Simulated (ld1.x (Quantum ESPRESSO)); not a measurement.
## Logarithmic derivatives: Pr, PAW

```json
{"Element": "praseodymium (Pr)", "Generator": "ld1.x (Quantum ESPRESSO) 7.5", "Type": "PAW", "Functional": "Wu–Cohen", "Relativity": "scalar-relativistic", "Frozen core": "[Kr] 4d10", "Valence charge": "13", "Reference configuration": "4f3 5s2 5p6 5d0 6s0 6p0 (charge +2)", "Partial waves": "5s (bound): rcut 1.90, rcutus 2.15 bohr; 6s (bound, empty): rcut 1.90, rcutus 2.15 bohr; 5p (bound): rcut 2.25, rcutus 2.80 bohr; 6p (bound, empty): rcut 2.25, rcutus 2.80 bohr; 5d (bound, empty): rcut 2.40, rcutus 2.80 bohr; 5d channel at 1.05 Ry: rcut 2.40, rcutus 2.80 bohr; 4f (bound): rcut 1.40, rcutus 1.90 bohr; 4f channel at -0.5 Ry: rcut 1.40, rcutus 1.90 bohr", "Local potential": "all-electron potential smoothed inside 1.55 bohr (lloc = -1)", "Core correction": "Bessel-smoothed model core inside 1.05 bohr", "Augmentation charge": "BESSEL, radius 1.40 bohr"}
```

The phase is arctan(r·u′/u) with u = r·R(r), unwrapped; energies in Ry, scanned from -6 to 5 Ry. A pole is an energy at which the radial function vanishes at the test radius. The pseudo phase is shifted by a multiple of π to meet the all-electron one at the reference energy, and phase errors are pseudo minus all-electron; the curves can meet again beyond the range given. Levels narrower than the energy grid can be missing from the lists of poles.

Question: For each channel, where are the poles, and over which energies does the pseudopotential scatter like the atom?

Answer:

```
channel  radius (bohr)  reference energy (Ry)  poles, all-electron       poles, pseudo  unbroken range about the reference energy with phases within 0.05 rad  phase error 1 Ry above the reference energy (rad)
      s           3.05                  -0.96          -3.73, 1.75         -3.73, 1.77                                                             below -0.1                                             +0.033
      p           3.05                  -0.69          -2.31, 2.97  -4.23, -2.32, 1.86                                                           -3.9 to -0.1                                             -0.205
      d           3.05                  -0.99                -0.25               -0.25                                                        the whole range                                             +0.000
      f           3.05                  -1.02          -0.96, 2.35         -0.96, 2.38                                                              below 4.1                                             +0.000
```

The ghost test of this file was not conclusive. Its overlap operator is not positive definite in a basis up to 400 Ry (lowest eigenvalue p -0.20, d -0.05), so the file is unfit for use: the generalised eigenproblem breaks down once the basis is large enough, and its test numbers describe a broken file.

Phases in the s channel:

| E (Ry) | all-electron | pseudo |
| --- | --- | --- |
| -6.00 | 1.407 | 1.407 |
| -5.74 | 1.401 | 1.401 |
| -5.48 | 1.394 | 1.394 |
| -5.22 | 1.385 | 1.385 |
| -4.96 | 1.374 | 1.374 |
| -4.70 | 1.359 | 1.359 |
| -4.44 | 1.335 | 1.335 |
| -4.18 | 1.283 | 1.283 |
| -3.92 | 0.791 | 0.790 |
| -3.66 | -1.645 | -1.645 |
| -3.40 | -1.732 | -1.732 |
| -3.14 | -1.769 | -1.769 |
| -2.88 | -1.798 | -1.798 |
| -2.62 | -1.826 | -1.826 |
| -2.36 | -1.858 | -1.859 |
| -2.10 | -1.899 | -1.899 |
| -1.84 | -1.953 | -1.953 |
| -1.58 | -2.031 | -2.031 |
| -1.32 | -2.157 | -2.157 |
| -1.06 | -2.384 | -2.384 |
| -0.80 | -2.836 | -2.837 |
| -0.54 | -3.530 | -3.534 |
| -0.28 | -4.043 | -4.055 |
| -0.02 | -4.303 | -4.198 |
| 0.24 | -4.444 | -4.434 |
| 0.50 | -4.530 | -4.525 |
| 0.76 | -4.588 | -4.585 |
| 1.02 | -4.631 | -4.629 |
| 1.28 | -4.665 | -4.663 |
| 1.54 | -4.693 | -4.691 |
| 1.80 | -4.716 | -4.715 |
| 2.06 | -4.738 | -4.737 |
| 2.32 | -4.758 | -4.758 |
| 2.58 | -4.779 | -4.778 |
| 2.84 | -4.799 | -4.799 |
| 3.10 | -4.821 | -4.822 |
| 3.36 | -4.846 | -4.849 |
| 3.62 | -4.875 | -4.880 |
| 3.88 | -4.912 | -4.920 |
| 4.14 | -4.960 | -4.976 |
| 4.40 | -5.030 | -5.062 |
| 4.66 | -5.142 | -5.213 |
| 4.92 | -5.350 | -5.533 |

The run behind this needed 1.6 s of wall time on one thread (processor not recorded).
